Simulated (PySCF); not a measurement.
# SMILES C#CC#C/C=C/Cl, C6H3Cl

Molfile (atoms numbered from 1):
```
C6H3Cl
     RDKit          3D

 10  9  0  0  0  0  0  0  0  0999 V2000
    3.5519   -0.1523    1.0631 C   0  0  0  0  0  0  0  0  0  0  0  0
    2.3639   -0.1943    0.8617 C   0  0  0  0  0  0  0  0  0  0  0  0
    1.0296   -0.2370    0.6332 C   0  0  0  0  0  0  0  0  0  0  0  0
   -0.1640   -0.2614    0.4199 C   0  0  0  0  0  0  0  0  0  0  0  0
   -1.5444   -0.3254    0.1984 C   0  0  0  0  0  0  0  0  0  0  0  0
   -2.1820    0.5579   -0.5712 C   0  0  0  0  0  0  0  0  0  0  0  0
   -3.8727    0.4903   -0.8510 Cl  0  0  0  0  0  0  0  0  0  0  0  0
    4.5849   -0.1144    1.2371 H   0  0  0  0  0  0  0  0  0  0  0  0
   -2.0771   -1.1321    0.6853 H   0  0  0  0  0  0  0  0  0  0  0  0
   -1.6813    1.3734   -1.0702 H   0  0  0  0  0  0  0  0  0  0  0  0
  1  2  3  0
  2  3  1  0
  3  4  3  0
  4  5  1  0
  5  6  2  0
  6  7  1  0
  1  8  1  0
  5  9  1  0
  6 10  1  0
M  END
```

Level of theory: GIAO B3LYP/pcSseg-1 magnetisability, rotational g tensor and spin-rotation constants, non-relativistic, gas phase (PySCF 2.14.0). Geometry: GFN2-xTB.

**Question.** Give the nuclear spin-rotation constants along the inertial axes (H = +C I·J) beside the isotropic shieldings.

**Answer.** Rotational constants 36.4784, 0.5951, 0.5856 GHz. A star marks the isotopologue with that one atom substituted, in its own axes.
| atom | isotope | Caa (kHz) | Cbb (kHz) | Ccc (kHz) | mean (kHz) | σ (ppm) |
| --- | --- | --- | --- | --- | --- | --- |
| Cl7 | 35Cl | 5.787 | 0.237 | 0.157 | 2.060 | 682.6 |
| H8 | 1H | 0.571 | -0.068 | -0.069 | 0.145 | 29.9 |
| H9 | 1H | -3.344 | 0.046 | -0.067 | -1.122 | 25.8 |
| H10 | 1H | -3.313 | 0.052 | -0.065 | -1.109 | 24.9 |
| C1 | 13C* | 2.660 | 0.190 | 0.193 | 1.014 | 101.5 |
| C2 | 13C* | 0.177 | 0.201 | 0.202 | 0.194 | 109.8 |
| C3 | 13C* | 4.754 | 0.181 | 0.194 | 1.710 | 94.1 |
| C4 | 13C* | -0.670 | 0.215 | 0.208 | -0.082 | 109.7 |
| C5 | 13C* | 14.111 | 0.213 | 0.093 | 4.806 | 62.4 |
| C6 | 13C* | 17.198 | 0.238 | 0.111 | 5.849 | 28.0 |

For the geometry as given, no vibrational averaging.

**Question.** How do the rotational constants and the g tensor change when H8, H9, H10 are replaced by deuterium?

**Answer.** Constants 26.8732, 0.5725, 0.5606 GHz; g -0.1195, -0.0053, -0.0021, against -0.1621, -0.0055, -0.0022 before.

Timing: the PySCF run behind this (10 atoms in its input) took 13 s on one thread of Arm Neoverse V2, with a peak memory of 0.7 GiB. The host was shared, so the time is rough.
